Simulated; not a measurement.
Spin states of TiCl2(OSiH3) ([SiH3][O][Ti]([Cl])[Cl]). Each multiplicity (2, 4) was relaxed separately from this start (or a copy with other small noise):

```xyz
8

Ti     0.1911     0.4697     1.6728
Cl     0.1372    -0.8297     3.3419
Cl     1.2464     2.2562     1.9311
O     -0.3806    -0.0031     0.1215
Si    -0.3228    -0.3915    -1.4580
H      0.3407     0.7205    -2.1602
H     -1.7004    -0.5839    -1.8993
H      0.4885    -1.6383    -1.5498
```

Charge 0. Energies are electronic, without zero-point terms. Only these multiplicities were tried. The multiplicity alone is fixed; the spatial state is the one that the search reached.

Task: Give the order of the spin states from r2SCAN/def2-TZVP (unrestricted).

Result: Doublet < quartet. The doublet lies lowest; the quartet follows 83.5 kcal/mol above it.

```csv
state,ΔE (kcal/mol),<S²>,point group,bonding,Hessian
doublet,0.0,0.76,C1,"same bonds, trigonal planar",very flat minimum (lowest mode 6 cm⁻¹; its symmetry is not resolved)
quartet,83.5,3.76,C1,"same bonds, planar with angles of 67°, 146° and 147°, with a short Cl···Cl contact of 2.66 Å",very flat minimum (lowest mode 2i cm⁻¹; its symmetry is not resolved)
```

- doublet: distances Ti1–Cl2 2.211 Å, Ti1–Cl3 2.210 Å, Ti1–O4 1.782 Å; angles at Ti1 119, 119, 122°.
- quartet: distances Ti1–Cl2 2.419 Å, Ti1–Cl3 2.419 Å, Ti1–O4 1.830 Å; angles at Ti1 67, 146, 147°.
